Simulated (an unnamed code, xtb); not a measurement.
## Two isomers of C2H10InN

We compare X, `CC[NH2+][InH3-]`, a singlet, with Y, `C[NH2+][InH2-][CH3]`, a singlet. Both are isolated molecules in the gas phase, relaxed with PBE0-D4/def2-SVP, each in the lowest conformer that the search found.

Quicker runs give these differences E(Y) − E(X): GFN2-xTB +11.6 kcal/mol; HF/STO-3G −0.2 kcal/mol (at GFN2-xTB geometries); r2SCAN-D4/def2-SVP 0.0 kcal/mol (at GFN2-xTB geometries).

Question: Estimate which is lower in electronic energy at CCSD(T)/def2-SVP + ΔMP2/def2-TZVPP, and by roughly how much.

Answer: CCSD(T)/def2-SVP + ΔMP2/def2-TZVPP gives E(Y) − E(X) = −3.2 kcal/mol, favouring structure Y, but this leans on the basis-set step: CCSD(T) alone gives +0.6 kcal/mol.

Level by level:

```
                             level          geometry  E(Y) − E(X) (kcal/mol)  departure from the last row (kcal/mol)  job, with rough time for the two
                          GFN2-xTB          GFN2-xTB                     +11.6                                   +14.7                      optimisation
                         HF/STO-3G          GFN2-xTB                      −0.2                                    +3.0               single point, 2.1 s
                r2SCAN-D4/def2-SVP          GFN2-xTB                       0.0                                    +3.1               single point, 7.2 s
                  PBE0-D4/def2-SVP  PBE0-D4/def2-SVP                      +0.8                                    +3.9                optimisation, 83 s
                       HF/def2-SVP  PBE0-D4/def2-SVP                      +1.4                                    +4.6           part of the CCSD(T) run
                      MP2/def2-SVP  PBE0-D4/def2-SVP                      −0.1                                    +3.0           part of the CCSD(T) run
                  CCSD(T)/def2-SVP  PBE0-D4/def2-SVP                      +0.6                                    +3.8                      single point
CCSD(T)/def2-SVP + ΔMP2/def2-TZVPP  PBE0-D4/def2-SVP                      −3.2                                                        single point, 88 s
```

As drawn, Y has 1 C–In, 1 C–H in place of 1 C–C, 1 In–H.

GFN2-xTB, PBE0-D4/def2-SVP, HF/def2-SVP, CCSD(T)/def2-SVP put the two in the other order. HF/STO-3G, r2SCAN-D4/def2-SVP, MP2/def2-SVP find them nearly level. The largest departure from CCSD(T)/def2-SVP + ΔMP2/def2-TZVPP is that of GFN2-xTB, 14.7 kcal/mol. The last row adds to CCSD(T) the change of the MP2 difference between the two basis sets, here −3.8 kcal/mol, a large step that makes the value less sure.

With thermal terms from frequencies at re-optimised GFN2-xTB minima (ideal gas, soft modes damped towards free rotors, one conformer each, 298.15 K, 1 atm): the zero-point term adds −0.1 kcal/mol; ΔH is −2.7 and ΔG −4.0 kcal/mol.

The correlated steps freeze 7 core orbitals; the filled d shell of In is correlated, in a basis made for valence electrons. Atoms past krypton carry core potentials in the def2 sets, other sets are all-electron and non-relativistic, and no spin–orbit term is included. Programs: unnamed code, xtb 6.7.1; the last row on 2 threads of AMD EPYC 7R43 64-Core Processor (Zen 3) on a shared host.
